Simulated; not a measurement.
No+, configuration [Rn] 5f14 7s1 (the NIST ground configuration). Calculated with a radial shooting solver on a logarithmic mesh with Libxc functionals: scalar-relativistic Kohn-Sham, HCTH/407, spin-unpolarised, spherical densities, point nucleus.

Radial electron density D(r) = 4 pi r^2 rho(r):

```
   r/bohr * D(r) (the largest magnitude, 207, reaches the edge; | marks zero)
 0.001828 |                   *
 0.002163 |                      *
 0.002559 |                          *
 0.003003 |                             *
 0.003552 |                                *
 0.004168 |                                   *
 0.004931 |                                      *
 0.005786 |                                       *
 0.006845 |                                        *
 0.008032 |                                       *
 0.009502 |                                      *
  0.01124 |                                    *
  0.01319 |                                  *
   0.0156 |                                  *
  0.01831 |                                    *
  0.02166 |                                         *
  0.02542 |                                              *
  0.03007 |                                                    *
  0.03529 |                                                      *
  0.04174 |                                                     *
  0.04938 |                                                *
  0.05794 |                                            *
  0.06854 |                                           *
  0.08044 |                                               *
  0.09515 |                                                    *
   0.1117 |                                                    *
   0.1321 |                                             *
    0.155 |                                     *
   0.1834 |                                  *
   0.2169 |                                      *
   0.2545 |                                        *
   0.3011 |                                  *
   0.3534 |                        *
    0.418 |                *
   0.4905 |              *
   0.5803 |              *
   0.6809 |             *
   0.8055 |          *
   0.9529 |       *
    1.118 |     *
    1.323 |   *
    1.552 |  *
    1.836 | *
    2.155 |*
    2.549 *
    2.991 *
    3.539 *
    4.186 *
    4.912 *
    5.811 *
    6.819 *
    8.067 *
    9.466 *
```

D(r) has 5 maxima, at r = 0.00679, 0.0361, 0.103, 0.247, 0.562 bohr, and minima at 0.0145, 0.0638, 0.179, 0.498 bohr, inside which lie 1.81, 10.64, 30.36, 63.34 electrons.

Timing: the calculation behind this needed 0.3 s (wall time) on one thread (processor not recorded).
